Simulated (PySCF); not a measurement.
C2H8Si2, charge -1, doublet, at the geometry of the source list (a state made from the parent by changing its charge; the spin is typed, not shown lowest).

The PySCF input:
```python
from pyscf import gto, scf, dft, solvent

mol = gto.M(
    atom='''
C     0.26250000    0.35340000    1.25290000
Si    1.34650000   -0.24600000   -0.21410000
C    -0.26820000   -0.39210000   -1.24010000
Si   -1.34200000    0.27800000    0.20300000
H     0.51390000    1.33930000    1.63570000
H     0.26460000   -0.31590000    2.11030000
H     2.28960000    0.75880000   -0.71390000
H     2.05570000   -1.50870000    0.01340000
H    -0.29120000    0.20620000   -2.14790000
H    -0.51380000   -1.40870000   -1.54080000
H    -1.95290000    1.58480000   -0.05650000
H    -2.36470000   -0.64910000    0.69800000
''',
    basis='6-31g',
    charge=-1,
    spin=1,
    verbose=3,
)

mf = dft.UKS(mol)
mf.xc = 'pbe0'
mf = mf.PCM()
mf.with_solvent.method = 'IEF-PCM'
mf.with_solvent.eps = 32.613
mf.with_solvent.vdw_scale = 1.0
mf.kernel()
```

Q: What does this run give for the <S^2>, Mulliken (on the basis functions themselves) charges in atom order, nuclear repulsion energy, number of basis functions, total energy?

A: 
```json
{
 "<S^2>": "0.754",
 "Mulliken (on the basis functions themselves) charges in atom order": "C1 -0.90, Si2 0.26, C3 -0.90, Si4 0.26, H5 0.20, H6 0.21, H7 -0.13, H8 -0.13, H9 0.20, H10 0.21, H11 -0.13, H12 -0.13",
 "nuclear_repulsion_energy": "217.1656 Eh",
 "number_of_basis_functions": "60",
 "total_energy": "-659.5520 Eh"
}
```

These values belong to the state on which the SCF converged, which isn't shown to be the lowest. 6-31G has no diffuse functions, so it forces the anion's extra electron into compact orbitals: the energy and charges are those of this small basis, and don't show that the molecule binds an electron.
